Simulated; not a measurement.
The same molecule with X = O, S, Te. PBE0-D4/def2-TZVP geometries, multiplicity 1. Each molecule was computed in one conformer, which needn't be the lowest.

Elements past krypton have def2 core potentials.

| X | molecule | mean X–C bond length / Å | mean X–Si bond length / Å | size of the dipole moment (ωB97M-V/def2-TZVPP) / D | HOMO–LUMO gap (PBE0/def2-TZVPP) / eV | HOMO–LUMO gap (B3LYP/def2-TZVPP) / eV |
| --- | --- | --- | --- | --- | --- | --- |
| O | `CO[SiH](N)F` | 1.411 | 1.626 | 0.81 | 8.91 | 8.29 |
| S | `CS[SiH](N)F` | 1.818 | 2.111 | 0.70 | 7.31 | 6.81 |

Q: Give the row for X = Te, `C[Te][SiH](N)F`. (An estimate is asked.)

A: Computed: 
```
 X          molecule  mean X–C bond length / Å  mean X–Si bond length / Å  size of the dipole moment (ωB97M-V/def2-TZVPP) / D  HOMO–LUMO gap (PBE0/def2-TZVPP) / eV  HOMO–LUMO gap (B3LYP/def2-TZVPP) / eV
Te  `C[Te][SiH](N)F`                     2.152                      2.469                                                2.43                                  5.64                                   5.19
```

From O to Te the mean X–C bond length rises at each step, by 0.741 Å in all; the mean X–Si bond length rises at each step, by 0.843 Å in all; the HOMO–LUMO gap (PBE0/def2-TZVPP) falls at each step, by 3.27 eV in all; the HOMO–LUMO gap (B3LYP/def2-TZVPP) falls at each step, by 3.10 eV in all. Bonds lengthen as the atom grows down the group. Dipoles are sizes alone, and their direction can turn along the series.

B3LYP here is the variant with VWN-RPA as its local correlation; programs differ in this.

Spin–orbit coupling is left out; it splits and shifts lone-pair levels of the heavy atoms by tenths of an eV.

Positive LUMOs are unbound, so they and the gaps depend on the basis.

Wall-clock times of runs on species here (11 atoms): PBE0-D4/def2-TZVPP single point (3 runs), 1.5 to 6 s each on 2 to 4 threads; B97M-V/def2-TZVPP single point, 4.2 s on 4 threads; wB97M-V/def2-TZVPP single point (3 runs), 6 to 18 s each on 2 to 4 threads; PBE0-D4/def2-TZVP relaxation (3 runs), 30 s to 2.4 min each on 2 to 4 threads, plus one NVIDIA H100 GPU for one of the runs; PBE0-D4/def2-TZVP vibrational analysis, 87 s on 4 threads. They ran on AMD EPYC 7R13 or Arm Neoverse V1 (where recorded). Some hosts and some GPUs were shared, and the program was a development build.
